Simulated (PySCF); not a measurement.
Isomers of C6H7O3P. Computed with PBE0-D3(BJ)/def2-SVP geometry optimisation, gas phase (PySCF 2.14.0). Energies are electronic, without zero-point or thermal terms, for one conformer each. No frequencies were run at this level. Point groups hold within 0.08 Å.

**Question.** Rank from lowest to highest electronic energy at this level (kcal/mol).
A. `[CH3:1][O:2][C:3](=[O:4])[c:5]1[o:6][cH:7][c:8]([CH3:9])[p:10]1` with C1–O2–C3–O4 0°, O2–C3–C5–O6 179°
B. `[CH3:1][O:2][C:3](=[O:4])[c:5]1[o:6][cH:7][p:8][c:9]1[CH3:10]` with C1–O2–C3–O4 0°, O2–C3–C5–O6 0°
C. `[CH3:1][O:2][C:3](=[O:4])[c:5]1[p:6][cH:7][o:8][c:9]1[CH3:10]` with C1–O2–C3–O4 0°, O2–C3–C5–P6 1°

**Answer.** C (0.0), A (5.1), B (5.1).

Neighbours under 2.5 kcal/mol apart (COC(=O)c1occ(C)p1 and COC(=O)c1ocpc1C) can change places with a better method, another conformer or zero-point energy.

```csv
SMILES,E (Eh),E rel (kcal/mol),dipole (D),point group,"A, B, C (MHz)"
COC(=O)c1pcoc1C,-798.80417,0.0,0.39,near Cs,"1949, 922.2, 630.9"
COC(=O)c1occ(C)p1,-798.79606,5.1,2.03,near Cs,"3104, 681.0, 562.5"
COC(=O)c1ocpc1C,-798.79603,5.1,1.46,Cs,"2394, 790.0, 598.4"
```

**Question.** How do the relative energies change in single points at PBE0/pcSseg-1 (no added dispersion term) on the same geometries?

**Answer.** 
```json
{"SMILES": "COC(=O)c1pcoc1C", "PBE0-D3(BJ)/def2-SVP (kcal/mol)": "0.0", "PBE0/pcSseg-1 (kcal/mol)": "0.0", "shift": "0.0"}
{"SMILES": "COC(=O)c1occ(C)p1", "PBE0-D3(BJ)/def2-SVP (kcal/mol)": "5.1", "PBE0/pcSseg-1 (kcal/mol)": "4.7", "shift": "-0.4"}
{"SMILES": "COC(=O)c1ocpc1C", "PBE0-D3(BJ)/def2-SVP (kcal/mol)": "5.1", "PBE0/pcSseg-1 (kcal/mol)": "5.1", "shift": "0.0"}
```

Each column counts from its own lowest isomer. The order is unchanged; the largest shift is 0.4 kcal/mol.

**Question.** As an exercise, what shares would exp(−E/RT) give at 2000 K from these electronic energies alone (no entropy, no degeneracies)?

**Answer.** RT = 3.974 kcal/mol: COC(=O)c1pcoc1C 64.3 %, COC(=O)c1occ(C)p1 17.9 %, COC(=O)c1ocpc1C 17.8 %.

Wall-clock times with 17 atoms in the input: PBE0/pcSseg-1 NMR shielding (3 runs), 36 to 42 s each; PBE0-D3(BJ)/def2-SVP geometry optimisation (3 runs), 1.9 to 3.2 min each. They ran on one thread of Arm Neoverse V2. Each time covers all that its run computed. The hosts were shared with other jobs, which can slow a run.
